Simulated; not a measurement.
Compare A (`CBC[SiH2]C`) with its isomer B (`BC[SiH2]CC`).

Calculated with an electronic-structure code (gas phase, PBE0-D4/def2-TZVP geometries, no zero-point term in ΔE). CBS: MP2 limit from def2 TZ/QZ plus the TZ coupled-cluster correction, frozen cores. DFT in def2-TZVPP. B3LYP here is the variant with VWN-RPA as its local correlation; programs differ in this. One conformer a species, not always the lowest.

A:

```xyz
16

C    -0.7717   -1.5443   -2.0057
B    -1.1131   -0.2074   -1.2765
C    -0.0511    0.6793   -0.5958
Si    0.1112    0.1166    1.2022
C     1.3803    1.1526    2.1053
H    -1.4132   -2.3639   -1.6644
H     0.2725   -1.8574   -1.9363
H    -1.0182   -1.4217   -3.0696
H    -2.2683    0.1245   -1.2104
H    -0.3213    1.7384   -0.5351
H     0.9550    0.5718   -1.0168
H    -1.2073    0.2277    1.8860
H     0.5162   -1.3170    1.2374
H     1.0920    2.2064    2.1055
H     1.4766    0.8265    3.1437
H     2.3604    1.0680    1.6302
```

B:

Z-matrix (Å, degrees):
```
C
Si 1 1.903
B 1 1.528 2 106.5
H 1 1.094 2 104.3 3 -122.4
H 1 1.094 2 103.7 3 122.0
C 2 1.875 1 112.1 3 58.2
H 2 1.491 1 106.9 3 178.6
H 2 1.489 1 109.6 3 -64.5
H 3 1.199 1 120.8 2 87.2
H 3 1.200 1 120.8 2 -88.3
C 6 1.526 2 113.8 1 53.7
H 6 1.096 2 107.6 1 176.4
H 6 1.096 2 108.5 1 -69.4
H 11 1.093 6 111.3 2 -62.3
H 11 1.093 6 111.5 2 177.9
H 11 1.093 6 111.5 2 57.8
```

Question: Which isomer does CCSD(T)/CBS put lower? Give the gap. (Best estimate.)

Answer: the program gave: A, by 14.6 kcal/mol.

Question: Give E(B) − E(A) in kcal/mol with HF/def2-TZVPP, B3LYP, CCSD(T)/def2-TZVPP, CCSD/def2-TZVPP, r2SCAN-D4, B3LYP-D4, PBE0-D4. (Estimate.)

Answer: The calculation gave: HF/def2-TZVPP 14.6, B3LYP 15.8, CCSD(T)/def2-TZVPP 14.4, CCSD/def2-TZVPP 14.4, r2SCAN-D4 16.1, B3LYP-D4 14.9, PBE0-D4 15.2. None reverses the order clearly.

Largest T1 diagnostic: 0.010.

The D4 term adds −0.9 kcal/mol with B3LYP and −0.5 kcal/mol with PBE0; it sums over pairs of atoms, weighted by their polarisabilities, and B3LYP, whose exchange is more repulsive, gets the larger term.

Wall-clock times of runs on species here (16 atoms): PBE0-D4/def2-TZVPP single point (2 runs), 3.1 to 4.9 s each; r2SCAN-D4/def2-TZVPP single point (2 runs), 4.2 to 7.5 s each; B3LYP-D4/def2-TZVPP single point (2 runs), 5.5 to 8.5 s each; PBE0-D4/def2-TZVP relaxation (2 runs), 23 to 67 s each; CCSD(T)/def2-TZVPP single point (2 runs), 11 to 21 min each. They ran on 4 threads of AMD EPYC 7R13 or Arm Neoverse V1. The hosts were shared with other jobs. The program was a development build.
